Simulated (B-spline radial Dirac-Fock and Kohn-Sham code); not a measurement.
**X-ray scattering factor of Mt**

System: the free meitnerium atom, [Rn] 5f14 6d7 7s2 (predicted ground configuration).

Method: relativistic Hartree-Fock (Dirac-Fock) wave functions, averaged over the configuration. Computed with a radial atomic solver. f₀ is the Fourier transform of the spherical electron density, S the Waller-Hartree incoherent function, and s = sin θ/λ. The electron scattering factor follows from the Mott-Bethe formula f_e = 0.023934 Å⁻¹·(Z − f₀)/s².

```csv
s (Å⁻¹),f₀,S,f_e (Å)
0,109.000,0.000,–
0.05,107.542,1.793,13.956
0.1,103.734,5.524,12.603
0.15,98.725,9.183,10.930
0.2,93.422,12.538,9.321
0.25,88.263,15.791,7.941
0.3,83.394,18.897,6.809
0.35,78.842,21.786,5.892
0.4,74.602,24.477,5.145
0.45,70.667,27.017,4.531
0.5,67.025,29.431,4.018
0.6,60.569,33.894,3.220
0.7,55.106,37.910,2.632
0.8,50.490,41.599,2.188
0.9,46.578,45.034,1.844
1,43.240,48.227,1.574
1.1,40.361,51.195,1.358
1.2,37.844,53.969,1.183
1.4,33.573,59.035,0.921
1.6,29.950,63.436,0.739
1.8,26.738,67.103,0.608
2,23.868,70.128,0.509
2.5,18.303,76.070,0.347
3,14.960,80.981,0.250
3.5,13.012,85.209,0.188
4,11.592,88.681,0.146
5,9.055,93.596,0.096
6,7.021,96.853,0.068
```

f₀ starts at the number of electrons, 109, and has fallen to half at s ≈ 0.71 Å⁻¹. The sum of ⟨r²⟩ over the electrons is 82.14 bohr². It fixes the forward electron scattering factor, f_e(0) = (a₀/3)Σ⟨r²⟩ = 14.489 Å.
